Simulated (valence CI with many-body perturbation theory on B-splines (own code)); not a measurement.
Values are calculated unless marked as measured or tabulated.
## At70+: input, log and results

The program does CI of the valence electrons with many-body perturbation theory for a frozen closed Dirac-Fock core.

Command, and the settings that its task file holds:

```sh
python run_cv.py task.json out
```

```
atom At  Z=85  mass_number=210  rms_radius_fm=5.5391
core [Ne]
valence 3s2 3p3
avg = 1
basis = S
breit = 1
cap = 10000
capref = 1200
cscale = 1
de = 0.0
dress = 0
eps = 2e-08
extrap = 1
h = 0.27
hh = 1
l2 = 3
lcore = 6
maxit = 60
n2 = 5
natural = 0
nlev = 20
nno = [3, 3, 3, 2, 1]
nroot = 26
ns = 4
nsp = [3, 3, 2, 1, 0]
pt2 = 1
qed = 1
rpa = 1
s1 = 1
s2 = 1
s3 = 1
screen = 1
tol = 2e-05
whole = 1
```

Log. The first blocks belong to the next ion, which gives the ionisation energy. Fields: 2J, parity (1 odd), roots, reference size, generating configurations, candidates as configurations/state functions, variational space P, stored matrix elements, Davidson steps; e2 is the range of second-order energies in hartree. The first line gives the box (bohr), its intervals, the orbitals and the steps of their self-consistent field. Window is the range of levels sought, series limit the energy at which the first omitted orbital would enter, core excitation an estimate of the first excitation out of the core, left out the lowest levels not solved, and shifts from estimates the range by which levels moved from their first estimate, all in cm⁻¹.

```
rmax 1.2 intervals 53 orbitals 36 references ['3s2 3p3', '3s2 3p2 3d', '3s 3p4', '3s2 3p 3d2', '3s 3p3 3d'] scf 3 t 0.7
2J=0 par=0 roots 2 ref 24 generators 6 cand 2710/4112 P 723/1000 nnz 0 it 0
2J=0 par=0 roots 2 ref 24 generators 8 cand 2457/4106 P 1153/1700 nnz 0 it 4
   second order: generators 10 cand 2027/3406 e2 -0.00001 -0.00000
reference levels 559, estimated 70, window 9262902 1/cm; series limit 44792256, core excitation 88760449
2J=3 par=1 roots 5 ref 66 generators 8 cand 5688/47852 P 914/3577 nnz 1.3e+06 it 5
2J=3 par=1 roots 5 ref 66 generators 17 cand 7301/66608 P 2085/9992 nnz 8.6e+06 it 7
   second order: generators 28 cand 8632/97719 e2 -0.00046 -0.00011
2J=3 par=0 roots 7 ref 71 generators 11 cand 7022/65285 P 859/3582 nnz 1.5e+06 it 4
2J=3 par=0 roots 7 ref 71 generators 20 cand 7345/67902 P 2037/10000 nnz 8.5e+06 it 6
   second order: generators 30 cand 8915/95555 e2 -0.00084 -0.00021
2J=5 par=0 roots 7 ref 74 generators 11 cand 7081/77947 P 826/3592 nnz 1.6e+06 it 6
2J=5 par=0 roots 7 ref 74 generators 20 cand 7703/90121 P 1900/9988 nnz 8.7e+06 it 9
   second order: generators 29 cand 8143/102222 e2 -0.00094 -0.00050
2J=5 par=1 roots 3 ref 65 generators 7 cand 5765/56511 P 813/3575 nnz 1.4e+06 it 4
2J=5 par=1 roots 3 ref 65 generators 14 cand 7151/78934 P 1867/9978 nnz 9.2e+06 it 5
   second order: generators 20 cand 6874/84269 e2 -0.00043 -0.00022
2J=1 par=1 roots 3 ref 41 generators 8 cand 5674/31981 P 1131/3553 nnz 1.2e+06 it 4
2J=1 par=1 roots 3 ref 41 generators 13 cand 6401/35030 P 2720/10000 nnz 8.2e+06 it 5
   second order: generators 21 cand 5340/32839 e2 -0.00005 -0.00003
2J=1 par=0 roots 5 ref 44 generators 9 cand 5913/32423 P 1175/3560 nnz 1.3e+06 it 5
2J=1 par=0 roots 5 ref 44 generators 21 cand 7181/41801 P 2694/9991 nnz 7.5e+06 it 8
   second order: generators 26 cand 6554/41863 e2 -0.00024 -0.00008
2J=7 par=0 roots 4 ref 54 generators 7 cand 5825/65981 P 767/3547 nnz 1.6e+06 it 4
2J=7 par=0 roots 4 ref 54 generators 14 cand 7661/87364 P 1655/9998 nnz 9.9e+06 it 6
   second order: generators 20 cand 7034/82878 e2 -0.00085 -0.00047
2J=9 par=0 roots 2 ref 34 generators 4 cand 3834/44833 P 852/3530 nnz 1.6e+06 it 4
2J=9 par=0 roots 2 ref 34 generators 12 cand 6438/65711 P 1769/9999 nnz 1.1e+07 it 5
   second order: generators 16 cand 5965/64669 e2 -0.00025 -0.00017
2J=7 par=1 roots 2 ref 51 generators 6 cand 5315/55586 P 777/3570 nnz 1.6e+06 it 4
2J=7 par=1 roots 2 ref 51 generators 10 cand 6920/80595 P 1604/10000 nnz 1e+07 it 5
   second order: generators 18 cand 6594/80413 e2 -0.00055 -0.00031
left out: unestimated 13412327, estimated 10061809, shifts from estimates -23 to 17
```

**Question.** What became of the run, and why?

**Answer.** It gave no result: the setting left no core shell for the response of the core. The program said: "need at least one array to concatenate".

Time and hardware: a run of the calculation behind this lasted 12 s of wall time on one thread of Arm Neoverse V1. The host was shared, so the time is rough.
